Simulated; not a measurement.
`[CH3][SnH2][C]#N` + SiH₄ → `[CH3][SnH2][SiH3]` + `C#N`  (formal exchange of groups at the Sn–C bond)

Isolated molecules relaxed with PBE0-D4/def2-TZVP; ΔE leaves out vibrations. CBS: MP2 limit from def2 TZ/QZ plus the TZ coupled-cluster correction, frozen cores. This one scheme is used for every species. DFT in def2-TZVPP. HSE06 is defined as in plane-wave codes. Elements past krypton have def2 core potentials. For Sn outer-core shells are correlated without core-valence functions, which leaves a few kJ/mol of doubt a bond.

`[CH3][SnH2][C]#N`:

Cartesian coordinates in Å:
```
C 0.312 -0.093 1.401
Sn -0.407 -0.531 -0.552
C 0.118 1.134 -1.756
N 0.416 2.052 -2.387
H 0.066 -0.910 2.079
H 1.394 0.036 1.370
H -0.150 0.826 1.761
H -2.101 -0.642 -0.643
H 0.353 -1.870 -1.272
```

SiH₄:

Z-matrix (Å, degrees):
```
Si
H 1 1.485
H 1 1.485 2 109.5
H 1 1.485 2 109.5 3 -120.0
H 1 1.485 2 109.5 3 120.0
```

`[CH3][SnH2][SiH3]`:

Cartesian coordinates in Å:
```
C 0.095 -1.937 0.123
Sn 0.577 -0.034 -0.742
Si -0.589 1.867 0.525
H 0.596 -2.731 -0.430
H 0.422 -1.966 1.162
H -0.982 -2.101 0.085
H 2.275 0.185 -0.700
H 0.093 -0.029 -2.385
H -0.166 1.869 1.952
H -0.256 3.190 -0.067
H -2.065 1.687 0.477
```

`C#N`:

Z-matrix (Å, degrees):
```
C
N 1 1.146
H 1 1.069 2 180.0
```

(1) Is it downhill or uphill in electronic energy at CCSD(T)/CBS, and by how much? (An estimate is asked.)

(2) What do these levels give: r2SCAN-D4, r2SCAN0-D4, HSE06-D4, r2SCANh, HF/def2-SVP, CCSD/def2-TZVPP? (Best estimate.)

Largest T1 diagnostic among the species: 0.014.

Results:

(1) Computed: Uphill: ΔE = +2.3 kcal/mol.

(2) Computed: r2SCAN-D4 1.3, r2SCAN0-D4 1.3, HSE06-D4 0.0, r2SCANh 1.4, HF/def2-SVP 4.9, CCSD/def2-TZVPP 3.8 kcal/mol.

Leaving LDA and LC-ωPBE aside and taking each functional with its dispersion term where it has one, the values, not all of them listed here, spread over 4.0 kcal/mol, from PBE-D4 to B2PLYP. LDA lies −1.3 kcal/mol from PBE without D4. From BLYP to BHLYP (50 % exact exchange), in def2-TZVPP and without D4, ΔE moves by +1.6 kcal/mol.

Wall-clock times of runs on species here (3 to 11 atoms): PBE-D4/def2-TZVPP single point (4 runs), 0.35 to 2.7 s each; CCSD(T)/def2-SVP single point (4 runs), 0.15 to 6.5 s each; r2SCAN-D4/def2-TZVPP single point (4 runs), 0.6 to 5.5 s each; r2SCAN0-D4/def2-TZVPP single point (4 runs), 0.55 to 5.5 s each; PBE0-D4/def2-TZVP relaxation (4 runs), 1.3 to 21 s each; CCSD(T)/def2-TZVPP single point (4 runs), 0.6 s to 2.3 min each. They ran on 2 to 4 threads (processor not recorded). The program was a development build.
